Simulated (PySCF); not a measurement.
Constitutional and geometric isomers with formula H3B2N. Isolated molecules, 0 K electronic values unless said otherwise. One relaxed conformer stands for each flexible species; it need not be the lowest. Strings in code marks are SMILES.

The LUMO from two functionals at the same geometries (CAM-B3LYP-D3(BJ)/def2-TZVP), both in PySCF: PBE-D3(BJ)/def2-TZVP and TPSSh-D3(BJ)/def2-TZVP. All species were run as closed-shell singlets. `NB=B` has a gap of only 0.35 eV in PBE, so a triplet may lie lower, and its LUMO here belongs to the singlet.

```json
[
 {"species": "`NB=B`", "PBE-D3(BJ)/def2-TZVP (eV)": "-3.64"},
 {"species": "`BN=B`", "PBE-D3(BJ)/def2-TZVP (eV)": "-2.61"},
 {"species": "`B(=N)B`", "PBE-D3(BJ)/def2-TZVP (eV)": "-3.67"}
]
```

Question: What does TPSSh-D3(BJ)/def2-TZVP give for each?

Answer: 
- `NB=B`: -3.04
- `BN=B`: -1.97
- `B(=N)B`: -3.07
Over these rows, drawn at random from the members with no instability flagged (it was tested for open shells, ions and some series alone), PBE minus TPSSh-D3(BJ): mean -0.62 eV, from -0.64 eV to -0.60 eV.
